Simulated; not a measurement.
Task: Method: non-relativistic Kohn-Sham, PBE, spin-polarised, spherical densities, point nucleus; open shells are filled with parallel spins first (spin-orbit coupling, left out, can overturn this in heavy ions); computed with a radial shooting solver on a logarithmic mesh with Libxc functionals. Response by self-consistent Sternheimer equations with the Hartree and adiabatic LDA kernel. For heavy and open-shell atoms this level of theory can miss by tens of per cent. Rank Pa+, Cm2+, B3+, Rn+, Ag (NIST ground configurations) by static dipole polarisability, largest first.

Result: Pa+ 135.8, Ag 58.84, Rn+ 23.73, Cm2+ 10.50, B3+ 0.02052 bohr^3.

Run times: 5 timed runs behind this took 0.1 to 2.5 s of wall time each (median 2.3 s), on one thread (processor not recorded).
